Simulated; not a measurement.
`[F][GeH2][SH]` + `BCC(C)C` → `B[CH2][GeH2][F]` + `CC(C)S`  (formal exchange of groups at a Ge–S bond)

Computed with an electronic-structure code on PBE0-D4/def2-TZVP structures; ΔE is electronic, products minus reactants. CCSD(T)/CBS adds triple-zeta CCSD(T) − MP2 to the extrapolated MP2 energy (def2 sets, frozen cores). Functionals use def2-TZVPP. B3LYP here is the variant with VWN-RPA as its local correlation; programs differ in this. For Ge outer-core shells are correlated without core-valence functions, which leaves a few kJ/mol of doubt a bond. Scalar relativity is left out up to krypton. Each species was taken in one conformer, which may not be the lowest.

```
        level  ΔE (eV)
     B3LYP-D4     0.45
HF/def2-QZVPP     0.52
```

Question: What does CCSD(T)/CBS give? (Estimate.)

Answer: Computed: +0.41 eV. The listed levels differ from it by 0.04, 0.11 eV.

Largest T1 diagnostic among the species: 0.012.

In def2-TZVPP, CCSD(T) changes the Hartree–Fock value by −0.09 eV (the triples alone add −0.02 eV) and MP2 changes it by −0.11 eV.

CCSD(T)/CBS has its own doubt, a few kJ/mol and more with outer-core shells, so smaller differences from it don't rank the levels.

Wall times of runs on species here (6 to 16 atoms): PBE0-D4/def2-TZVPP single point (4 runs), 1.8 to 3.7 s each; PBE0-D4/def2-TZVP vibrational analysis (3 runs), 48 s to 4.3 min each. They ran on 2 to 4 threads of Arm Neoverse V1 or Intel Xeon Platinum 8488C (where recorded). Some hosts were shared with other jobs. The program was a development build.
